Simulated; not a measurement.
Basis sets compared for BMe2(trop) (C9H11BO2). The state is a singlet with charge 0. Geometry PBE-D4/def2-SVP. The program on 4 threads of Arm Neoverse V1 on a shared host; times are rough, and most runs start from earlier orbitals.

```xyz
23

B     1.159    0.053    1.498
C     0.902    1.080    2.706
H     0.005    1.716    2.548
H     1.773    1.755    2.841
H     0.762    0.534    3.663
C     2.427   -0.928    1.596
H     2.521   -1.600    0.717
H     2.361   -1.566    2.502
H     3.369   -0.346    1.676
O     1.196    0.832    0.138
C     0.198    0.491   -0.617
C     0.007    1.054   -1.898
C    -1.014    0.786   -2.815
C    -2.105   -0.096   -2.721
C    -2.441   -0.944   -1.650
C    -1.801   -1.136   -0.422
C    -0.630   -0.511    0.059
O    -0.139   -0.784    1.228
H     0.772    1.794   -2.182
H    -0.950    1.355   -3.757
H    -2.779   -0.127   -3.592
H    -3.349   -1.552   -1.799
H    -2.244   -1.861    0.280
```

Binding counts from free atoms (B doublet, C triplet, H doublet, O triplet) in the same basis, without a counterpoise term.

```csv
level,functions,energy (Eh),HOMO (eV),LUMO (eV),binding per atom (eV),wall time
PBE-D4/def2-SVP,223,-523.9381,-5.36,-3.13,5.07,5 s
PBE0-D4/def2-SVP,223,-523.9709,-6.38,-2.48,4.95,11 s
```

Task: Estimate the rows for PBE-D4/def2-TZVP (with forces), PBE0-D4/def2-TZVP.

Result: 
```json
{"level": "PBE-D4/def2-TZVP (with forces)", "functions": "438", "energy (Eh)": "-524.5045", "HOMO (eV)": "-5.46", "LUMO (eV)": "-3.20", "binding per atom (eV)": "4.99", "wall time": "16 s"}
{"level": "PBE0-D4/def2-TZVP", "functions": "438", "energy (Eh)": "-524.5326", "HOMO (eV)": "-6.43", "LUMO (eV)": "-2.50", "binding per atom (eV)": "4.87", "wall time": "29 s"}
```
